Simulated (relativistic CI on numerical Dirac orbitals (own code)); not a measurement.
Computed by Dirac-Coulomb-Breit CI, KLI orbitals optimised for each configuration, a model potential for QED, unscaled Slater integrals (own radial code, finite nucleus).

The strongest absorption lines from the ground level of an ion, among the configurations computed and to levels below about 1300 eV (vacuum wavelength in Å, gf): 19.404 (0.19), 27.552 (1.3), 35.148 (3.5), 61.491 (3.2), 83.147 (0.051).

Problem. Which ion is it?
A. Rf XXXVII
B. Bh XXXVIII
C. Nh XLVI
D. Bh XL

Solution. D. Bh XL has 68 electrons and the ground level 5s2 5p6 1S_0; the strongest line goes to 5s2 5p5 5d 3D°_1. The pattern of lines fixes the number of electrons, and along that sequence the line energies rise steadily with the charge (about as its square where n changes within one kind of shell, about linearly where n is kept but much faster in heavy ions where fine structure, which grows about as Z⁴, sets the gap, and irregularly where shells cross), which fixes Z. Configurations outside the model, such as inner-shell arrays, can give stronger lines. At this charge energies of transitions that change n are usually good to better than 1 %, and those within a shell (Δn = 0) to a few per cent.

LS names give the leading component of a level, which can be under half, so a name can repeat, a term be missing and a line seem to break the LS rules.

Time and hardware: the calculation behind this took 2.2 s (wall time) on one thread of Arm Neoverse N1. The host was shared with other jobs.
